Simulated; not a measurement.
C2H8BF2N (SMILES CNC.FBF), singlet, geometry from GFN2-xTB, with bond 2-1 at 1.4 times its length; CASSCF(4,5)/STO-3G.

The input:
Input:
```yaml
crystal:
  periodic: [false, false, false]
  atoms:
    - {symbol: B, position_ang: [0.15821246, -0.61014350, -0.82782184]}
    - {symbol: H, position_ang: [-0.55413103, -2.08777172, -1.10911649]}
    - {symbol: F, position_ang: [1.44487790, -0.67256169, -0.36845431]}
    - {symbol: F, position_ang: [0.02989982, 0.28299148, -1.86135234]}
    - {symbol: C, position_ang: [-0.07447018, 1.43835263, 0.73740554]}
    - {symbol: N, position_ang: [-0.68698896, 0.14587352, 0.42710144]}
    - {symbol: C, position_ang: [-0.78629531, -0.70449773, 1.60920414]}
    - {symbol: H, position_ang: [-0.64192902, 1.97129702, 1.50247088]}
    - {symbol: H, position_ang: [0.94088996, 1.26320988, 1.08782584]}
    - {symbol: H, position_ang: [-0.02604053, 2.03435536, -0.17094511]}
    - {symbol: H, position_ang: [-1.61372686, 0.30790033, 0.03719496]}
    - {symbol: H, position_ang: [-1.32221239, -0.20036140, 2.41608503]}
    - {symbol: H, position_ang: [0.22142675, -0.94910390, 1.94084687]}
    - {symbol: H, position_ang: [-1.29834990, -1.62909953, 1.35326883]}
basis:
  gaussian:
    orbitals: STO-3G
hamiltonian:
  xc: hf
magnetization: {spin_polarized: false}
correlation: {active_space: {window: {electrons: 4, orbitals: 5}}}
```

It wrote (shortened):

```
Functional definition: HF
546 factors; integrals over basis functions are off by at most 4.5e-5 eV
mean field evaluation 1: about -9620.5065 eV, gradient 3.1e1 eV
mean field evaluation 2: about -9620.8227 eV, gradient 3.1e1 eV
mean field evaluation 4: about -9624.3673 eV, gradient 2.1e0 eV
mean field evaluation 8: about -9624.3853 eV, gradient 8.0e-5 eV
mean field -9624.38525100 eV, -353.6896343316 hartree, gradient 2.5e-6 eV, S^2 0.000000; 0 other end points of the search recorded, 0 dependent functions left out
reference -9624.38525100 eV, -353.6896343316 hartree; 25, 25 occupied and 13, 13 virtual orbitals, 546 factors
state -9625.67755255 eV, -353.7371255376 hartree
Total energy: -9625.67755255 eV, -353.7371255376 hartree
```
